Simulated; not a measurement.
The numbers below are computed, except where a source is named.
Br+, 34 electrons, occupied as [Ar] 3d10 4s1 4p5 (not the ground configuration).

Code: a radial shooting solver on a logarithmic mesh with Libxc functionals. Model: Dirac Kohn-Sham, PBEsol, spin-unpolarised, spherical densities, finite nucleus; open shells fill j = l - 1/2 first; Fermi nuclear charge, rms radius 4.1629 fm.

Energy parts (hartree):
| part | energy |
|---|---|
| total | -2603.91492 |
| kinetic | 2669.83289 |
| electron-nucleus | -6276.15565 |
| Hartree | 1092.46807 |
| exchange-correlation | -90.06023 |

Orbitals (lengths in bohr, moments of r in powers of bohr; <r^-3> diverges for s and p1/2; r(90%) holds 90 % of the orbital's charge):
| orbital | occ. | eigenvalue (hartree) | <r^4> | <r^-3> | <r^2> | r(90%) |
|---|---|---|---|---|---|---|
| 1s1/2 | 2 | -489.3559 | 0.00001563 | - | 0.002463 | 0.0765 |
| 2s1/2 | 2 | -64.08227 | 0.003107 | - | 0.04235 | 0.293 |
| 2p1/2 | 2 | -57.76817 | 0.002137 | - | 0.03254 | 0.266 |
| 2p3/2 | 4 | -56.02448 | 0.002311 | 1297 | 0.03399 | 0.272 |
| 3s1/2 | 2 | -9.19800 | 0.1950 | - | 0.3502 | 0.822 |
| 3p1/2 | 2 | -7.00309 | 0.2244 | - | 0.3638 | 0.851 |
| 3p3/2 | 4 | -6.75179 | 0.2415 | 188.7 | 0.3775 | 0.867 |
| 3d3/2 | 4 | -2.94129 | 0.3964 | 23.88 | 0.4271 | 0.967 |
| 3d5/2 | 6 | -2.90132 | 0.4074 | 23.10 | 0.4330 | 0.974 |
| 4s1/2 | 1 | -1.14588 | 14.23 | - | 3.004 | 2.40 |
| 4p1/2 | 2 | -0.68002 | 30.00 | - | 4.233 | 2.89 |
| 4p3/2 | 3 | -0.65830 | 32.31 | 16.37 | 4.393 | 2.95 |

The highest occupied level is 4p3/2 at -17.913 eV. Summed over all electrons, <r^2> = 32.18 bohr^2, which gives a Langevin (diamagnetic) susceptibility term of -25.5 x 10^-6 cm^3/mol. The density falls to 0.001 e/bohr^3 at r = 3.85 bohr. The electron density at the nucleus is 4.425e+04 e/bohr^3.

The calculation behind this took 0.13 s on one thread (processor not recorded).
